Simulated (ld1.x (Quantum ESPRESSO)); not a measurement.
## Building the TM potential for zinc (PBEsol, scalar-relativistic).

zinc (Zn), norm-conserving Troullier–Martins (Kleinman–Bylander form), made with ld1.x (Quantum ESPRESSO) 7.5 (PBEsol, scalar-relativistic). Core [Ar], reference 3d10 4s2 4p0. Waves: 4s (bound): rc 2.20 bohr; 4p (bound, empty): rc 3.45 bohr; 3d (bound): rc 0.70 bohr. Local part: all-electron potential smoothed inside 1.65 bohr (lloc = -1). Core correction: Bessel-smoothed model core inside 0.45 bohr.

Calculated quality:

```
Cutoffs needed           : over 300 Ry and over 300 Ry (the cutoffs (Ry, on a coarse ladder) from which the occupation-weighted sum of valence levels, in a spherical-Bessel basis at the reference potential, stays within 10 and 1 mRy of its value at 400 Ry)
Ghost test               : no extra level below or beside the all-electron valence levels (s, p, d, f tested) (spherical-Bessel basis up to 400 Ry, 20 bohr box)
Largest excitation error : -204 meV (all-electron minus pseudo) for 3d9 4s0 4p0, out of 7 test configurations
```

Generation and tests took about 1.4 s on one core of a shared server CPU.
